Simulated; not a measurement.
Reactions of `CCCCCCCCCCO`.

Isolated molecules relaxed with PBE0-D4/def2-TZVP; ΔE leaves out vibrations. CBS: MP2 limit from def2 TZ/QZ plus the TZ coupled-cluster correction, frozen cores. This one scheme is used for every species. DFT in def2-TZVPP. One conformer a species, not always the lowest.

| reaction | ωB97M-V (eV) | PBE0-D4 (eV) | B2PLYP (eV) |
| --- | --- | --- | --- |
| `CCCCCCCCCCO` + HCl → `CCCCCCCCCl` + ethanol | 0.11 | 0.08 | -0.02 |
| `CCCCCCCCCCO` + HCl → `OCCCCl` + `CCCCCCC` | 0.13 | 0.11 | 0.01 |
| `CCCCCCCCCCO` + CH₄ → `CCCCCCCCO` + propane | 0.07 | 0.05 | -0.02 |
| `CCCCCCCCCCO` + `C#CC` → `C#CCCCC` + `CCCCCCCO` | -0.01 | -0.02 | -0.08 |
| `CCCCCCCCCCO` + ethane → `CCCCCCCCCCC` + CH₃OH | 0.12 | 0.11 | 0.10 |
| `CCCCCCCCCCO` + H₂O → `CCCCCO` + `CCCCCO` | 0.41 | 0.40 | 0.30 |
| `CCCCCCCCCCO` + propane → `CCCCCO` + `CCCCCCCC` | -0.01 | -0.02 | -0.06 |
| `CCCCCCCCCCO` + CH₃OH → `COCCO` + `CCCCCCCC` | 0.15 | 0.15 | 0.05 |
| `CCCCCCCCCCO` + ethylene → `C=CCCCCCCCCCC` + H₂O | -0.54 | -0.58 | -0.47 |

Task: Give the CCSD(T)/CBS values in the same order. (Estimate.)

Result: the program gave: 0.12, 0.15, 0.07, -0.02, 0.10, 0.50, -0.02, 0.20, -0.60 eV.

Largest T1 diagnostic: 0.011, for `C#CC`.

Wall-clock times of runs on species here: PBE0-D4/def2-TZVP vibrational analysis (10 runs), 0.8 s to 1.8 min each. They ran on 2 to 4 threads of AMD EPYC 7R13 or Arm Neoverse V1 (where recorded), plus one NVIDIA H100 GPU for one of the runs. Some shared hosts and GPUs; development build.
